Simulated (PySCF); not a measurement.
## Ionisation energy of No⁹⁴⁺ by level of theory

No⁹⁴⁺ [He] 2s2 2p4 (3P) → No⁹⁵⁺ [He] 2s2 2p3 (4S), as a difference of total energies. Calculation: PySCF 2.14, in an uncontracted even-tempered set (18 s from 87 bohr⁻², ratio 2.2; 14 p from 110 bohr⁻², ratio 2.2; 5 d from 430 bohr⁻², ratio 2.4; 5 f from 650 bohr⁻², ratio 2.4; 4 g from 970 bohr⁻², ratio 2.4); the spin-free X2C one-electron Hamiltonian (Gaussian nucleus). Correlated levels: nothing frozen; virtual orbitals above 40 to 60 times the deepest correlated orbital energy dropped. The calculations carry no spin-orbit coupling.

```tsv
method	ionisation energy (eV)
UHF	34524.8
LDA	34510.2
PBE	34529.6
PBE0	34528.9
r2SCAN	34534.8
TPSS	34537.4
B2PLYP	34529.3
MP2 (all electrons)	34526.9
SCS-MP2 (all electrons)	34527.1
```

Task: How much does correlation contribute at MP2 (all electrons)?

Result: 34526.9 − (34524.8) = 2.1 eV, measured against UHF.

Spin-orbit coupling is strong in these open shells (close to jj coupling). The scalar numbers leave it out and a first-order estimate fails, so it can dominate the gap to the real levels.

For this ion Breit and QED terms and the two-electron picture change, all absent here, outweigh the differences among the correlated methods.

For comparison: 32700 ± 400 eV (theoretical estimate listed by NIST; NIST Atomic Spectra Database, ionization energies).
